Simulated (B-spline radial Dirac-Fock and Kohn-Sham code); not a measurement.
K emission of Rf⁷⁺

System: rutherfordium as Rf⁷⁺, configuration [Rn] 5f11 (tabulated as the ground configuration, which this calculation does not bear out).

Method: independent-particle rates on relativistic LDA orbitals of the hole state (multipoles up to L = 3, Coulomb Auger matrix elements, transition energies from Dirac-Fock). Computed with a radial finite-basis atomic code.

| line | multipole | energy (eV) | rate (s⁻¹) | share (%) |
| --- | --- | --- | --- | --- |
| K-L1 | M1 | 125821.1 | 6.74e+14 | 0.300 |
| Kα2 | E1 | 126825.7 | 6.90e+16 | 30.8 |
| Kα1 | E1 | 133926.5 | 1.03e+17 | 46.0 |
| K-M1 | M1 | 148604.7 | 2.18e+14 | 0.0973 |
| Kβ3 | E1 | 149065.8 | 1.20e+16 | 5.34 |
| Kβ1 | E1 | 150765.8 | 2.44e+16 | 10.9 |
| Kβ5'' | E2 | 151468.6 | 5.53e+14 | 0.246 |
| Kβ5' | E2 | 151781.2 | 5.80e+14 | 0.259 |
| K-N1 | M1 | 154528.1 | 6.66e+13 | 0.0297 |
| Kβ2'' | E1 | 154744.9 | 3.08e+15 | 1.37 |
| Kβ2' | E1 | 155218.4 | 6.73e+15 | 3.00 |
| K-N4 | E2 | 155555.6 | 1.78e+14 | 0.0792 |
| K-N5 | E2 | 155637.5 | 1.88e+14 | 0.0839 |
| K-O2 | E1 | 156346.6 | 8.34e+14 | 0.372 |
| K-O3 | E1 | 156472.3 | 1.82e+15 | 0.812 |
| K-O4 | E2 | 156611.1 | 4.43e+13 | 0.0198 |
| K-O5 | E2 | 156630.0 | 4.65e+13 | 0.0207 |
| K-P2 | E1 | 156764.7 | 1.77e+14 | 0.0791 |
| K-P3 | E1 | 156791.4 | 3.75e+14 | 0.167 |

The listed lines hold 100.0 % of the radiative rate. The radiative width is 148 eV in the length form and 151 eV in the velocity form; the two differ because the transition energies are not eigenvalue differences of the potential that gave the orbitals. Kα2/Kα1 is 0.668 and Kβ/Kα is 0.298.
